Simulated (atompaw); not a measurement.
# Scattering properties, PAW (atompaw) potential for Fr (Z = 87)

- Element: Fr (Z = 87)
- Generator: atompaw 4.2.0.5
- Type: PAW
- Functional: PBE
- Relativity: scalar-relativistic
- Frozen core: [Xe] 4f14 5d10
- Valence charge: 9
- Reference configuration: 6s2 6p6 6d1 7s0 7p0
- Partial waves: 6s (bound): rc 2.50 bohr; 7s (bound, empty): rc 3.00 bohr; 6p (bound): rc 3.00 bohr; 7p (bound, empty): rc 3.00 bohr; 6d (bound): rc 3.00 bohr; 6d channel at 0.45 Ry: rc 3.00 bohr
- Local potential: vpsmatchnc scheme with l = 3 at 0 Ry, radius 2.00 bohr
- Core correction: smooth core density matched at 2.55 bohr
- Augmentation charge: besselshape compensation charge, radius 3.00 bohr; PAW radius 3.00 bohr; waves and projectors: custom polynom2 7 10 vanderbiltortho

The phase is arctan(r·u′/u) with u = r·R(r), unwrapped; energies in Ry, scanned from -4 to 5 Ry. A pole is an energy at which the radial function vanishes at the test radius. The pseudo phase is shifted by a multiple of π to meet the all-electron one at the reference energy, and phase errors are pseudo minus all-electron; the curves can meet again beyond the range given. Levels narrower than the energy grid can be missing from the lists of poles.

For each channel, where are the poles, and over which energies does the pseudopotential scatter like the atom?

```
channel  radius (bohr)  reference energy (Ry)  poles, all-electron  poles, pseudo  unbroken range about the reference energy with phases within 0.05 rad  phase error 1 Ry above the reference energy (rad)
      s           3.00                  -0.19          -1.93, 3.91    -1.93, 1.58                                                              below 0.4                                             -0.486
      p           3.00                  -0.07                -0.35    -0.35, 4.55                                                              below 1.9                                             -0.001
      d           3.00                  -0.04                 1.82           1.84                                                              below 4.0                                             +0.000
```

Note: ghost states, extra bound levels that the all-electron valence spectrum of the same l lacks: s at -136.4 eV, p at -69.5 eV. A true bound ghost makes a file unfit for plane-wave use.

Phases in the p channel:

```
E (Ry)  all-electron  pseudo
 -4.00         1.379   1.383
 -3.52         1.360   1.362
 -3.04         1.334   1.335
 -2.56         1.293   1.294
 -2.08         1.216   1.216
 -1.60         0.998   0.998
 -1.12        -0.493  -0.493
 -0.64        -1.447  -1.447
 -0.16        -1.620  -1.620
  0.32        -1.710  -1.710
  0.80        -1.793  -1.794
  1.28        -1.909  -1.912
  1.76        -2.143  -2.166
  2.24        -2.868  -3.049
  2.72        -3.986  -4.145
  3.20        -4.371  -4.462
  3.68        -4.517  -4.590
  4.16        -4.593  -4.665
  4.64        -4.642  -4.722
```

Run time: the atompaw run behind this needed 44 s of wall time on one thread (processor not recorded).
